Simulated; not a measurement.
The numbers below are computed, except where a source is named.
All-electron atom: Zn2+ in [Ar] 3d10. Code: a radial shooting solver on a logarithmic mesh with Libxc functionals. Model: scalar-relativistic Kohn-Sham, LDA (Slater exchange, Perdew-Wang correlation), spin-polarised, spherical densities, point nucleus.

Normalised radial functions P(r) = r R(r), r in bohr:

```
   r/bohr * 3s, o 3p (the largest magnitude, 1.35, reaches the edge; | marks zero, & curves that meet)
 0.003739                             o  *
 0.004868                             o  *
 0.006339                             o   *
 0.008254                             o    *
  0.01075                             |o    *
    0.014                             |o     *
  0.01837                             | o     *
  0.02392                             | o     *
  0.03115                             |   o   *
  0.04056                             |    o*
  0.05281                             |   *   o
  0.06877                            *|         o
  0.09026                      *      |           o
   0.1175                 *           |             o
    0.153               *             |           o
   0.1993                 *           |      o
   0.2595                          * o|
   0.3379                 o           |         *
   0.4435       o                     |                     *
   0.5775    o                        |                          *
    0.752      o                      |                       *
   0.9792             o               |               *
    1.275                    o        |       *
    1.674                         o   |  *
    2.179                            o|*
    2.838                             &
    3.695                             &
    4.811                             &
    6.265                             &
```

3s: eigenvalue -149.60 eV, 2 radial nodes at r = 0.0653, 0.277 bohr, <r> = 0.683 bohr, 90 % of the charge inside 1.03 bohr. 3p: eigenvalue -104.26 eV, 1 radial node at r = 0.250 bohr, <r> = 0.715 bohr, 90 % of the charge inside 1.11 bohr.

Cost: the run behind this needed 0.17 s (wall time) on one thread (processor not recorded).
